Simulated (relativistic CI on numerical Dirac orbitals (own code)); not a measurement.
## Slater and spin-orbit integrals, Cn LXXVIII

These numbers are calculated, not measured: Dirac-Coulomb-Breit CI, separate exchange-only KLI orbitals for each configuration, model QED, unscaled Slater integrals (own radial code, finite nucleus).

Slater integrals F^k, G^k are unscaled and averaged over j, outside the closed core [Ar] 3d10; ζ comes from projecting the Hamiltonian with its Breit term on Σ l·s of the shell.

- 4s²4p⁵: ζ(4p) = 5.0421e+06 cm⁻¹; <r>(4p) = 0.2271, <r^2>(4p) = 0.05902 (bohr units).
- 4s²4p⁴4d: F^2(4p,4p) = 432510, ζ(4p) = 5.046e+06, F^2(4p,4d) = 428480, G^1(4p,4d) = 519700, G^3(4p,4d) = 333510, ζ(4d) = 536910 cm⁻¹; <r>(4p) = 0.2271, <r^2>(4p) = 0.05902, <r>(4d) = 0.2289, <r^2>(4d) = 0.06016 (bohr units).
- 4s²4p⁴4f: F^2(4p,4p) = 432370, ζ(4p) = 5.0385e+06, F^2(4p,4f) = 444540, G^2(4p,4f) = 328530, G^4(4p,4f) = 246840, ζ(4f) = 122320 cm⁻¹; <r>(4p) = 0.2272, <r^2>(4p) = 0.05906, <r>(4f) = 0.2077, <r^2>(4f) = 0.04841 (bohr units).

Averages of the first 10 configurations, taken without configuration mixing, which lowers the lowest level and can move excited configurations by several eV; other configurations of the list can lie among them:

| Configuration | Parity | States | Average energy above the lowest level (eV) |
| --- | --- | --- | --- |
| 4s²4p⁵ | odd | 6 | 313.6 |
| 4s²4p⁴4d | even | 150 | 1033.3 |
| 4s4p⁶ | even | 2 | 1179.3 |
| 4s²4p⁴4f | odd | 210 | 1472.2 |
| 4s4p⁵4d | odd | 120 | 1890.7 |
| 4s4p⁵4f | even | 168 | 2329.7 |
| 4s²4p³4d4f | even | 2800 | 2193.4 |
| 4s4p⁴4d² | even | 1350 | 2607.9 |
| 4p⁶4d | even | 10 | 2767.8 |
| 4p⁶4f | odd | 14 | 3206.8 |

Time and hardware: the run behind this took 1.1 s on one thread of Intel Xeon 6975P-C (Granite Rapids). The host was shared with other jobs.
